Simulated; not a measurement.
**Match the barriers**

Saddle point of CH$_{5}$Cl$_{2}$Ga, closed shell (CH₃Cl₂Ga ([CH3][Ga]([Cl])[Cl]) + H₂ → GaHCl₂ ([Cl][GaH][Cl]) + CH₄; bonds formed: Ga1–H6, C2–H5; bonds broken: Ga1–C2, H5–H6), PBE0-D4/def2-TZVP structure:

Ga1  (0.043, -1.021, 0.296)
C2  (0.250, 1.021, -0.296)
Cl3  (0.616, -2.364, -1.254)
Cl4  (0.614, -1.324, 2.326)
H5  (-0.997, 0.218, -0.065)
H6  (-1.653, -0.637, 0.183)
H7  (0.843, 0.930, -1.207)
H8  (-0.549, 1.742, -0.511)
H9  (0.834, 1.436, 0.527)
(Å)

Computed with an electronic-structure code (basis: def2-TZVPP, with def2-QZVPP for the basis limit); correlated methods freeze the cores. Filled d shells of the heavier atoms are correlated. The def2 sets are not built for correlating such inner shells, so the correlated values are less sure here. Extrapolation: Hartree–Fock as exp(−7.88 √X), correlation as X^−2.97. Four methods, as single points on the PBE0-D4 structures, gave these electronic barriers from the start structure: 1.724, 1.795, 1.981, 2.434 eV.

Problem. The methods were, in alphabetical order, HF, MP2, PBE-D4, PBE0-D4. Which gave which? (A judgement: the text doesn't fix the answer.)

Solution. Computed: PBE-D4 1.724; PBE0-D4 1.795; MP2 1.981; HF 2.434 eV. For comparison, CCSD(T) at an estimated basis limit (MP2 extrapolated from triple and quadruple zeta, plus CCSD(T) − MP2 in triple zeta) gives 1.975 eV.

T1 diagnostic: at most 0.011.

Labels in which every atom is bracketed show which atoms are joined, not bond orders.

For scale, one of the runs: CCSD(T)/def2-TZVPP, 233 basis functions, launched by `dft run in.yaml --threads 8 --pin off --events-out ev --progress --plain --max-ram 19148MiB`. The run took 40 s on 8 CPU threads of an Intel Xeon Platinum 8488C (shared host), with 3.9 GiB of host memory at its peak.
